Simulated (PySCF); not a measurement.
A PySCF script (with the pyscf-properties extension) for the NMR shieldings of `N1C[SiH2]N(C=C)[Si@@H]1C`, C₄H₁₂N₂Si₂, on a GFN2-xTB geometry:

```python
import basis_set_exchange as bse
import numpy as np
from pyscf import gto, dft
from pyscf.prop import nmr

atoms = """
C    -2.627348   -1.461844   -0.034069
C    -1.311414   -1.393767   -0.182065
N    -0.556580   -0.243179   -0.202897
Si   -1.214299    1.354355   -0.057517
C     0.426425    2.307964   -0.228404
N     1.498892    1.347360   -0.066162
Si    1.184755   -0.296312   -0.420771
C     2.060716   -1.434474    0.810449
H    -3.135292   -2.408664   -0.032002
H    -3.228104   -0.578380    0.088269
H    -0.733302   -2.301499   -0.302110
H    -2.127147    1.674946   -1.159781
H    -1.838457    1.568899    1.252051
H     0.522190    3.090355    0.528291
H     0.485333    2.806970   -1.202703
H     2.421580    1.739110   -0.163194
H     1.433582   -0.740286   -1.808865
H     1.834422   -1.169649    1.838541
H     1.762561   -2.466391    0.659490
H     3.136340   -1.384835    0.680413
"""
names = dict.fromkeys(["C", "N", "Si", "H"], "pcSseg-1")
basis = {el: gto.basis.parse(bse.get_basis(n, elements=[el], fmt="nwchem")) for el, n in names.items()}
mol = gto.M(atom=atoms, basis=basis, charge=0, verbose=0)
mf = dft.RKS(mol, xc="PBE0")
mf.grids.level = 2
mf.grids.alignment = dft.numint.BLKSIZE   # the property module wants whole blocks of grid points
mf.conv_tol = 1e-9
mf.kernel()

calc = nmr.RKS(mf)   # GIAO
C = mf.mo_coeff
Co = C[:, mf.mo_occ > 0]
resp = mf.gen_response(singlet=True, hermi=2)
def vind(x):   # induced exchange potential for any number of trial vectors
    d = np.einsum("pi,xij,qj->xpq", C, 2 * x.reshape(-1, C.shape[1], Co.shape[1]), Co, optimize=True)
    return np.einsum("xpq,pi,qj->xij", resp(d - d.transpose(0, 2, 1)), C, Co, optimize=True).ravel()
mo1, _ = nmr.rhf.solve_mo1(calc, with_cphf=vind)
sigma = calc.kernel(mo1)
for i, s in enumerate(sigma):   # ppm
    w = np.linalg.eigvalsh((s + s.T) / 2)
    print("%2d %-2s iso %8.1f  s11 %8.1f  s22 %8.1f  s33 %8.1f" % (i, mol.atom_pure_symbol(i), w.mean(), *w))
```

Task: What are the results?

Result: 
```
 0 C  iso     93.2  s11      2.4  s22    118.1  s33    159.1
 1 C  iso     43.4  s11    -72.6  s22     57.9  s33    144.9
 2 N  iso    189.9  s11    130.3  s22    209.3  s33    230.1
 3 Si iso    388.0  s11    361.0  s22    371.5  s33    431.6
 4 C  iso    159.5  s11    138.5  s22    144.2  s33    195.7
 5 N  iso    245.4  s11    204.4  s22    240.6  s33    291.1
 6 Si iso    354.5  s11    299.5  s22    363.7  s33    400.4
 7 C  iso    185.5  s11    174.7  s22    183.9  s33    198.0
 8 H  iso     27.4  s11     25.3  s22     25.5  s33     31.4
 9 H  iso     27.5  s11     24.6  s22     25.2  s33     32.6
10 H  iso     25.3  s11     21.1  s22     24.8  s33     30.0
11 H  iso     26.8  s11     23.6  s22     24.3  s33     32.5
12 H  iso     26.7  s11     23.4  s22     24.2  s33     32.6
13 H  iso     28.7  s11     23.6  s22     26.6  s33     36.0
14 H  iso     28.8  s11     23.1  s22     26.7  s33     36.5
15 H  iso     31.6  s11     21.3  s22     30.1  s33     43.5
16 H  iso     26.2  s11     23.1  s22     23.8  s33     31.8
17 H  iso     31.6  s11     27.4  s22     29.4  s33     38.0
18 H  iso     31.5  s11     26.8  s22     29.6  s33     38.1
19 H  iso     31.6  s11     27.4  s22     29.0  s33     38.4
```

These numbers come from an equivalent density-fitted implementation of the same equations, which agrees with the script to about 0.01 ppm for H and up to a few tenths of a ppm for heavy atoms, so last digits may differ.

Task: Turn these shieldings into chemical shifts. δ = σ(ref) − σ, references computed at the same level: TMS for 13C (σ = 186.93 ppm), 29Si (σ = 349.16 ppm), 1H (σ = 31.72 ppm); 15N (σ = 267.73 ppm) vs NH3.

Result: Averaging equivalent atoms: C 1: 143.5; C 0: 93.7; C 4: 27.4; C 7: 1.4; N 2: 77.8; N 5: 22.4; Si 6: -5.3; Si 3: -38.9; H 10: 6.42; H 16: 5.48; H 12: 5.00; H 11: 4.89; H 8: 4.34; H 9: 4.26; H 13: 3.02; H 14: 2.95; H 17/18/19: 0.13; H 15: 0.10 ppm. Experimental scales use liquid or dissolved standards, which lie at an offset from isolated NH3 (liquid NH3: subtract about 20 ppm).

Size and cost of the density-fitted run: 210 basis functions, 74 s wall time on 1 thread of an Arm Neoverse N1, shared host; peak memory 1 GiB.
